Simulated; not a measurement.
Reaction (formal exchange of groups at the Si–C bond): `F/C(Cl)=C\[SiH3]` + `F[Si]1(F)[CH2][AlH]1` → `F[Si]1([SiH3])[CH2][AlH]1` + `F/C=C(\F)Cl`

Isolated molecules relaxed with PBE0-D4/def2-TZVP; ΔE leaves out vibrations. CCSD(T)/CBS adds triple-zeta CCSD(T) − MP2 to the extrapolated MP2 energy (def2 sets, frozen cores). Double bonds are as drawn, so ΔE can hold a change between cis and trans. Functionals use def2-TZVPP. B3LYP here is the variant with VWN-RPA as its local correlation; programs differ in this.

(1) Is it downhill or uphill in electronic energy at CCSD(T)/CBS, and by how much? (Best estimate.)

(2) What do these levels give: PBE, PBE0, B3LYP, HF/def2-TZVPP, MP2/CBS(def2), CCSD/CBS(def2)? (Best estimate.)

Largest T1 diagnostic among the species: 0.014.

Results:

(1) Computed: Uphill: ΔE = +254.6 kJ/mol.

(2) The calculation gave: PBE 218.8, PBE0 229.1, B3LYP 243.5, HF/def2-TZVPP 264.5, MP2/CBS(def2) 271.8, CCSD/CBS(def2) 257.6 kJ/mol.

From PBE to PBE0 (25 % exact exchange), in def2-TZVPP and without D4, ΔE moves by +10.2 kJ/mol.

Wall times of runs on species here: PBE0-D4/def2-TZVP vibrational analysis (2 runs), 32 s to 5.4 min each. They ran on 2 threads of Intel Xeon at 2.5 GHz (where recorded). Some shared hosts; development build.
